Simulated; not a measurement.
Reactions of C3H8GeO (`CC(C)[O][GeH]`).

Computed with an electronic-structure code on PBE0-D4/def2-TZVP structures; ΔE is electronic, products minus reactants. CBS: MP2 limit from def2 TZ/QZ plus the TZ coupled-cluster correction, frozen cores. This one scheme is used for every species, atoms too. For atomizations the MP2-based limit and the directly extrapolated one differ by several kJ/mol either way, and by 10 to 25 for some Ge, Se and Sn compounds, so smaller differences from it don't rank the levels. No spin–orbit coupling; open shells (•) take unrestricted orbitals. Spin–orbit coupling would lower the free atoms: a little for C, O; clearly for Ge. Bonds to Ge are less sure, by a few kJ/mol each and by 10 to 20 or more in all where they break to atoms, as the def2 sets lack core-valence functions. Scalar relativity is left out up to krypton. One conformer a species, not always the lowest.

(1) Order these by ΔE at CCSD(T)/CBS, lowest first. (Estimate.)
A. `CC(C)[O][GeH]` + `OB(O)Cl` → `CC(C)OB(O)Cl` + `[OH][GeH]`
B. `CC(C)[O][GeH]` → `[OH][GeH]` + `C=CC`
C. `CC(C)[O][GeH]` → `C[CH](C)[Ge][OH]`
D. `CC(C)[O][GeH]` → `[GeH2]` + `CC(C)=O`
E. `CC(C)[O][GeH]` → 3 C• + Ge• + 8 H• + O•

Largest T1 diagnostic: 0.016, for `[OH][GeH]`.

Answers

(1) C (-12.7 kcal/mol), A (+0.5 kcal/mol), B (+17.8 kcal/mol), D (+40.4 kcal/mol), E (+1161.9 kcal/mol).

Wall times of runs on species here (3 to 15 atoms): PBE0-D4/def2-TZVP relaxation (8 runs), 2.7 s to 2.2 min each on 2 to 4 threads, plus one NVIDIA H100 GPU for one of the runs; PBE0-D4/def2-TZVP vibrational analysis (7 runs), 3 s to 5.9 min each on 2 to 4 threads. They ran on various AMD EPYC and Arm Neoverse processors (where recorded). Some hosts and some GPUs were shared with other jobs. The program was a development build.
